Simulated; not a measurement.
All-electron atom: Fl I in [Rn] 5f14 6d10 7s2 7p2 (a chosen configuration; the ground configuration is not known). Calculated with a radial shooting solver on a logarithmic mesh with Libxc functionals: Dirac Kohn-Sham, PW91, spin-unpolarised, spherical densities, point nucleus; open shells are shared between the two j in proportion to 2j + 1.

Normalised radial functions P(r) = r R(r) (large component), r in bohr:

r           6d5/2    7p1/2    7p3/2
0.002685   0.0003   0.0345   0.0046
0.003727   0.0007   0.0436   0.0079
0.005173   0.0016   0.0548   0.0131
0.007182   0.0039   0.0676   0.0210
0.00997    0.0091   0.0798   0.0320
0.01384    0.0203   0.0864   0.0451
0.01921    0.0428   0.0784   0.0563
0.02667    0.0832   0.0447   0.0569
0.03702    0.1444  -0.0189   0.0351
0.05139    0.2106  -0.0911  -0.0138
0.07135    0.2297  -0.1131  -0.0672
0.09904    0.1228  -0.0259  -0.0691
0.1375    -0.1205   0.1214   0.0152
0.1909    -0.3102   0.1340   0.1037
0.2649    -0.1543  -0.0780   0.0445
0.3678     0.2863  -0.2179  -0.1185
0.5147     0.4347   0.0276  -0.1055
0.7145    -0.0507   0.3210   0.1254
0.9918    -0.6898   0.1646   0.2316
1.377     -0.9062  -0.3226   0.0213
1.911     -0.6847  -0.6606  -0.3163
2.653     -0.3495  -0.6464  -0.5247
3.683     -0.1220  -0.4174  -0.5221
5.113     -0.0272  -0.1843  -0.3742
7.098     -0.0033  -0.0521  -0.1958
9.853     -0.0002  -0.0087  -0.0731
13.68     0.0000  -0.0006  -0.0142

6d5/2: eigenvalue -15.138 eV, 3 radial nodes at r = 0.119, 0.299, 0.697 bohr, <r> = 1.60 bohr, 90 % of the charge inside 2.40 bohr. 7p1/2: eigenvalue -6.695 eV, 5 radial nodes at r = 0.0340, 0.105, 0.240, 0.502, 1.12 bohr, <r> = 2.69 bohr, 90 % of the charge inside 4.04 bohr. 7p3/2: eigenvalue -2.533 eV, 5 radial nodes at r = 0.0474, 0.131, 0.290, 0.606, 1.41 bohr, <r> = 4.01 bohr, 90 % of the charge inside 6.21 bohr.

Time and hardware: the calculation behind this took 0.24 s of wall time on one thread (processor not recorded).
